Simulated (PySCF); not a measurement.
PySCF input for C₅H₄F₂O, SMILES O=C1C=CCC1(F)F, PBE/def2-TZVP. Geometry optimised at PBE0-D3(BJ)/def2-SVP. This is a generated structure with no PubChem entry under its InChIKey; it may be hypothetical. Other conformers were not sampled.

```python
import numpy as np
from pyscf import gto, scf, dft, lo
from pyscf.data import radii

mol = gto.M(
    atom='''
    O     2.08677281   -0.22136240    0.00000000
    C     0.98297007    0.25159415   -0.00000000
    C     0.56880180    1.66333443   -0.00000000
    C    -0.77230778    1.74889288    0.00000000
    C    -1.46821102    0.41966925    0.00000000
    C    -0.32623922   -0.58947041   -0.00000001
    F    -0.35212195   -1.38581439   -1.08816685
    F    -0.35212194   -1.38581439    1.08816685
    H     1.27730531    2.49210207   -0.00000000
    H    -1.33233688    2.68765182    0.00000000
    H    -2.10551951    0.28584125   -0.88830232
    H    -2.10551951    0.28584125    0.88830232
    ''',
    basis='def2-TZVP',
    charge=0,
    spin=0,
    symmetry=True,
    max_memory=1600,
    verbose=4,
)
mf = dft.RKS(mol, xc='pbe').density_fit(auxbasis='def2-universal-jkfit')
mf.grids.level = 3
mf.conv_tol = 1e-10
mf.max_cycle = 100
mf.kernel()
mf.analyze()

# [left out here: the lines that compute and print the populations, bond orders and multipoles]
```

Log of the run:

```
PySCF version 2.14.0

[INPUT] verbose = 4
[INPUT] num. atoms = 12
[INPUT] num. electrons = 60
[INPUT] charge = 0
[INPUT] spin (= nelec alpha-beta = 2S) = 0
[INPUT] symmetry True subgroup None
[INPUT] Mole.unit = angstrom
[INPUT] Symbol           X                Y                Z      unit          X                Y                Z       unit  Magmom
[INPUT]  1 O      2.086772810000  -0.221362400000   0.000000000000 AA    3.943429095089  -0.418314310276   0.000000000000 Bohr   0.0
[INPUT]  2 C      0.982970070000   0.251594150000   0.000000000000 AA    1.857544220945   0.475444038043   0.000000000000 Bohr   0.0
[INPUT]  3 C      0.568801800000   1.663334430000   0.000000000000 AA    1.074879621160   3.143246526260   0.000000000000 Bohr   0.0
[INPUT]  4 C     -0.772307780000   1.748892880000   0.000000000000 AA   -1.459450188071   3.304928564402   0.000000000000 Bohr   0.0
[INPUT]  5 C     -1.468211020000   0.419669250000   0.000000000000 AA   -2.774516720868   0.793059945402   0.000000000000 Bohr   0.0
[INPUT]  6 C     -0.326239220000  -0.589470410000  -0.000000010000 AA   -0.616502776892  -1.113937633435  -0.000000018897 Bohr   0.0
[INPUT]  7 F     -0.352121950000  -1.385814390000  -1.088166850000 AA   -0.665414047948  -2.618809656581  -2.056337324331 Bohr   0.0
[INPUT]  8 F     -0.352121940000  -1.385814390000   1.088166850000 AA   -0.665414029051  -2.618809656581   2.056337324331 Bohr   0.0
[INPUT]  9 H      1.277305310000   2.492102070000   0.000000000000 AA    2.413757213353   4.709390386762   0.000000000000 Bohr   0.0
[INPUT] 10 H     -1.332336880000   2.687651820000   0.000000000000 AA   -2.517751808858   5.078925857989   0.000000000000 Bohr   0.0
[INPUT] 11 H     -2.105519510000   0.285841250000  -0.888302320000 AA   -3.978855223828   0.540161677603  -1.678648100616 Bohr   0.0
[INPUT] 12 H     -2.105519510000   0.285841250000   0.888302320000 AA   -3.978855223828   0.540161677603   1.678648100616 Bohr   0.0

nuclear repulsion = 378.899175877787
[...]
pop of  0 O 4f+3          0.00019
pop of  1 C 1s            1.99986
pop of  1 C 2s            0.94174
pop of  1 C 3s            0.00913
pop of  1 C 4s            0.00075
pop of  1 C 5s            0.00017
pop of  1 C 2px           0.90695
pop of  1 C 2py           0.98347
pop of  1 C 2pz           0.80793
pop of  1 C 3px           0.01283
pop of  1 C 3py           0.00909
pop of  1 C 3pz           0.00298
pop of  1 C 4px           0.00110
pop of  1 C 4py           0.00065
pop of  1 C 4pz           0.00021
pop of  1 C 3dxy          0.00301
pop of  1 C 3dyz          0.00134
pop of  1 C 3dz^2         0.00152
pop of  1 C 3dxz          0.00254
pop of  1 C 3dx2-y2       0.00314
pop of  1 C 4dxy          0.00086
pop of  1 C 4dyz          0.00024
pop of  1 C 4dz^2         0.00020
pop of  1 C 4dxz          0.00051
pop of  1 C 4dx2-y2       0.00084
pop of  1 C 4f-3          0.00114
pop of  1 C 4f-2          0.00015
pop of  1 C 4f-1          0.00053
pop of  1 C 4f+0          0.00056
pop of  1 C 4f+1          0.00091
pop of  1 C 4f+2          0.00011
pop of  1 C 4f+3          0.00053
pop of  2 C 1s            1.99985
pop of  2 C 2s            1.01315
pop of  2 C 3s            0.00400
pop of  2 C 4s            0.00091
pop of  2 C 5s            0.00011
pop of  2 C 2px           1.06755
pop of  2 C 2py           1.06699
pop of  2 C 2pz           0.99772
pop of  2 C 3px           0.00616
pop of  2 C 3py           0.00429
pop of  2 C 3pz           0.00181
pop of  2 C 4px           0.00120
pop of  2 C 4py           0.00105
pop of  2 C 4pz           0.00020
pop of  2 C 3dxy          0.00057
pop of  2 C 3dyz          0.00025
pop of  2 C 3dz^2         0.00201
pop of  2 C 3dxz          0.00094
pop of  2 C 3dx2-y2       0.00209
pop of  2 C 4dxy          0.00071
pop of  2 C 4dyz          0.00006
pop of  2 C 4dz^2         0.00025
pop of  2 C 4dxz          0.00002
pop of  2 C 4dx2-y2       0.00025
pop of  2 C 4f-3          0.00033
pop of  2 C 4f-2          0.00002
pop of  2 C 4f-1          0.00048
pop of  2 C 4f+0          0.00033
pop of  2 C 4f+1          0.00054
pop of  2 C 4f+2          0.00004
pop of  2 C 4f+3          0.00085
pop of  3 C 1s            1.99985
pop of  3 C 2s            1.00951
pop of  3 C 3s            0.00345
pop of  3 C 4s            0.00032
pop of  3 C 5s            0.00005
pop of  3 C 2px           1.06459
pop of  3 C 2py           1.06090
pop of  3 C 2pz           0.89299
pop of  3 C 3px           0.00469
pop of  3 C 3py           0.00377
pop of  3 C 3pz           0.00233
pop of  3 C 4px           0.00085
pop of  3 C 4py           0.00044
pop of  3 C 4pz           0.00029
pop of  3 C 3dxy          0.00073
pop of  3 C 3dyz          0.00021
pop of  3 C 3dz^2         0.00190
pop of  3 C 3dxz          0.00104
pop of  3 C 3dx2-y2       0.00153
pop of  3 C 4dxy          0.00056
pop of  3 C 4dyz          0.00007
pop of  3 C 4dz^2         0.00012
pop of  3 C 4dxz          0.00005
pop of  3 C 4dx2-y2       0.00026
pop of  3 C 4f-3          0.00004
pop of  3 C 4f-2          0.00002
pop of  3 C 4f-1          0.00052
pop of  3 C 4f+0          0.00024
pop of  3 C 4f+1          0.00048
pop of  3 C 4f+2          0.00003
pop of  3 C 4f+3          0.00091
pop of  4 C 1s            1.99985
pop of  4 C 2s            1.01765
pop of  4 C 3s            0.00266
pop of  4 C 4s            0.00107
pop of  4 C 5s            0.00005
pop of  4 C 2px           1.06068
pop of  4 C 2py           1.00932
pop of  4 C 2pz           1.14211
pop of  4 C 3px           0.00363
pop of  4 C 3py           0.00412
pop of  4 C 3pz           0.00301
pop of  4 C 4px           0.00060
pop of  4 C 4py           0.00064
pop of  4 C 4pz           0.00047
pop of  4 C 3dxy          0.00123
pop of  4 C 3dyz          0.00088
pop of  4 C 3dz^2         0.00164
pop of  4 C 3dxz          0.00127
pop of  4 C 3dx2-y2       0.00052
pop of  4 C 4dxy          0.00021
pop of  4 C 4dyz          0.00028
pop of  4 C 4dz^2         0.00019
pop of  4 C 4dxz          0.00039
pop of  4 C 4dx2-y2       0.00043
pop of  4 C 4f-3          0.00021
pop of  4 C 4f-2          0.00005
pop of  4 C 4f-1          0.00008
pop of  4 C 4f+0          0.00005
pop of  4 C 4f+1          0.00126
pop of  4 C 4f+2          0.00016
pop of  4 C 4f+3          0.00041
pop of  5 C 1s            1.99987
pop of  5 C 2s            0.93522
pop of  5 C 3s            0.00788
pop of  5 C 4s            0.00076
pop of  5 C 5s            0.00013
pop of  5 C 2px           1.04610
pop of  5 C 2py           0.81578
pop of  5 C 2pz           0.64999
pop of  5 C 3px           0.00793
pop of  5 C 3py           0.00974
pop of  5 C 3pz           0.01159
pop of  5 C 4px           0.00097
pop of  5 C 4py           0.00036
pop of  5 C 4pz           0.00055
pop of  5 C 3dxy          0.00427
pop of  5 C 3dyz          0.00259
pop of  5 C 3dz^2         0.00530
pop of  5 C 3dxz          0.00404
pop of  5 C 3dx2-y2       0.00138
pop of  5 C 4dxy          0.00032
pop of  5 C 4dyz          0.00086
pop of  5 C 4dz^2         0.00031
pop of  5 C 4dxz          0.00012
pop of  5 C 4dx2-y2       0.00069
pop of  5 C 4f-3          0.00052
pop of  5 C 4f-2          0.00027
pop of  5 C 4f-1          0.00086
pop of  5 C 4f+0          0.00040
pop of  5 C 4f+1          0.00006
pop of  5 C 4f+2          0.00019
pop of  5 C 4f+3          0.00018
pop of  6 F 1s            1.99995
pop of  6 F 2s            1.83964
pop of  6 F 3s            0.00473
pop of  6 F 4s            0.00062
pop of  6 F 5s            0.00003
pop of  6 F 2px           1.94972
pop of  6 F 2py           1.77724
pop of  6 F 2pz           1.67473
pop of  6 F 3px           0.00384
pop of  6 F 3py           0.00229
pop of  6 F 3pz           0.00215
pop of  6 F 4px           0.00015
pop of  6 F 4py           0.00011
pop of  6 F 4pz           0.00017
pop of  6 F 3dxy          0.00060
pop of  6 F 3dyz          0.00307
pop of  6 F 3dz^2         0.00196
pop of  6 F 3dxz          0.00087
pop of  6 F 3dx2-y2       0.00078
pop of  6 F 4dxy          0.00006
pop of  6 F 4dyz          0.00037
pop of  6 F 4dz^2         0.00023
pop of  6 F 4dxz          0.00009
pop of  6 F 4dx2-y2       0.00009
pop of  6 F 4f-3          0.00001
pop of  6 F 4f-2          0.00004
pop of  6 F 4f-1          0.00015
pop of  6 F 4f+0          0.00005
pop of  6 F 4f+1          0.00002
pop of  6 F 4f+2          0.00008
pop of  6 F 4f+3          0.00001
pop of  7 F 1s            1.99995
pop of  7 F 2s            1.83964
pop of  7 F 3s            0.00473
pop of  7 F 4s            0.00062
pop of  7 F 5s            0.00003
pop of  7 F 2px           1.94972
pop of  7 F 2py           1.77724
pop of  7 F 2pz           1.67473
pop of  7 F 3px           0.00384
pop of  7 F 3py           0.00229
pop of  7 F 3pz           0.00215
pop of  7 F 4px           0.00015
pop of  7 F 4py           0.00011
pop of  7 F 4pz           0.00017
pop of  7 F 3dxy          0.00060
pop of  7 F 3dyz          0.00307
pop of  7 F 3dz^2         0.00196
pop of  7 F 3dxz          0.00087
pop of  7 F 3dx2-y2       0.00078
pop of  7 F 4dxy          0.00006
pop of  7 F 4dyz          0.00037
pop of  7 F 4dz^2         0.00023
pop of  7 F 4dxz          0.00009
pop of  7 F 4dx2-y2       0.00009
pop of  7 F 4f-3          0.00001
pop of  7 F 4f-2          0.00004
pop of  7 F 4f-1          0.00015
pop of  7 F 4f+0          0.00005
pop of  7 F 4f+1          0.00002
pop of  7 F 4f+2          0.00008
pop of  7 F 4f+3          0.00001
pop of  8 H 1s            0.84809
pop of  8 H 2s            0.00598
pop of  8 H 3s            0.00315
pop of  8 H 2px           0.00035
pop of  8 H 2py           0.00043
pop of  8 H 2pz           0.00011
pop of  9 H 1s            0.85506
pop of  9 H 2s            0.00534
pop of  9 H 3s            0.00303
pop of  9 H 2px           0.00023
pop of  9 H 2py           0.00058
pop of  9 H 2pz           0.00013
pop of  10 H 1s           0.84610
pop of  10 H 2s           0.00498
pop of  10 H 3s           0.00283
pop of  10 H 2px          0.00027
pop of  10 H 2py          0.00014
pop of  10 H 2pz          0.00041
pop of  11 H 1s           0.84610
pop of  11 H 2s           0.00498
pop of  11 H 3s           0.00283
pop of  11 H 2px          0.00027
pop of  11 H 2py          0.00014
pop of  11 H 2pz          0.00041
 [note: PySCF takes these on meta-Lowdin orbitals]
 ** Mulliken atomic charges  **
charge of    0O =     -0.35347
charge of    1C =      0.30501
charge of    2C =     -0.17473
charge of    3C =     -0.05276
charge of    4C =     -0.25514
charge of    5C =      0.49076
charge of    6F =     -0.26387
charge of    7F =     -0.26387
charge of    8H =      0.14188
charge of    9H =      0.13562
charge of   10H =      0.14528
charge of   11H =      0.14528
Dipole moment(X, Y, Z, Debye): -3.20067,  3.46288,  0.00000
Mulliken charges [-0.2051  0.0717 -0.1445 -0.1233 -0.1703  0.3613 -0.1511 -0.1511  0.1328
  0.1321  0.1239  0.1239] spin [0. 0. 0. 0. 0. 0. 0. 0. 0. 0. 0. 0.]
lowdin charges [ 0.1908 -0.3162 -0.1128 -0.0876 -0.1972 -0.5122  0.2115  0.2115  0.1486
  0.1451  0.1592  0.1592] spin [0. 0. 0. 0. 0. 0. 0. 0. 0. 0. 0. 0.]
meta_lowdin charges [-0.3535  0.305  -0.1747 -0.0528 -0.2551  0.4908 -0.2639 -0.2639  0.1419
  0.1356  0.1453  0.1453] spin [0. 0. 0. 0. 0. 0. 0. 0. 0. 0. 0. 0.]
IAO charges [-0.3574  0.3171 -0.2099 -0.0834 -0.3194  0.5101 -0.2744 -0.2744  0.1733
  0.1659  0.1762  0.1762] spin [0. 0. 0. 0. 0. 0. 0. 0. 0. 0. 0. 0.]
bond order O1-C2: Mayer 2.139, Wiberg (Lowdin) 2.679
bond order O1-C3: Mayer -0.004, Wiberg (Lowdin) 0.184
bond order C2-C3: Mayer 1.038, Wiberg (Lowdin) 1.231
bond order C2-C4: Mayer 0.073, Wiberg (Lowdin) 0.300
bond order C3-C4: Mayer 1.714, Wiberg (Lowdin) 1.892
bond order C2-C5: Mayer -0.024, Wiberg (Lowdin) 0.147
bond order C3-C5: Mayer 0.038, Wiberg (Lowdin) 0.237
bond order C4-C5: Mayer 1.041, Wiberg (Lowdin) 1.206
bond order O1-C6: Mayer 0.001, Wiberg (Lowdin) 0.167
bond order C2-C6: Mayer 0.919, Wiberg (Lowdin) 0.982
bond order C3-C6: Mayer -0.061, Wiberg (Lowdin) 0.166
bond order C4-C6: Mayer 0.037, Wiberg (Lowdin) 0.176
bond order C5-C6: Mayer 0.986, Wiberg (Lowdin) 1.120
bond order C2-F7: Mayer 0.006, Wiberg (Lowdin) 0.105
bond order C5-F7: Mayer -0.012, Wiberg (Lowdin) 0.105
bond order C6-F7: Mayer 1.135, Wiberg (Lowdin) 1.733
bond order C2-F8: Mayer 0.006, Wiberg (Lowdin) 0.105
bond order C5-F8: Mayer -0.012, Wiberg (Lowdin) 0.105
bond order C6-F8: Mayer 1.135, Wiberg (Lowdin) 1.733
bond order C3-H9: Mayer 0.943, Wiberg (Lowdin) 0.837
bond order C4-H9: Mayer 0.000, Wiberg (Lowdin) 0.102
bond order C3-H10: Mayer 0.013, Wiberg (Lowdin) 0.102
bond order C4-H10: Mayer 0.935, Wiberg (Lowdin) 0.842
bond order C5-H11: Mayer 0.902, Wiberg (Lowdin) 0.822
bond order C5-H12: Mayer 0.902, Wiberg (Lowdin) 0.822
dipole / D [-3.2007  3.4629  0.    ] traceless quadrupole (Buckingham) / D A [[-2.2636  0.2224 -0.    ]
 [ 0.2224  3.5414 -0.    ]
 [-0.     -0.     -1.2778]]
ESP charges [-0.4433  0.5407 -0.3585 -0.0489 -0.2408  0.3522 -0.1989 -0.1989  0.192
  0.1431  0.1307  0.1307]
```

The run converged.
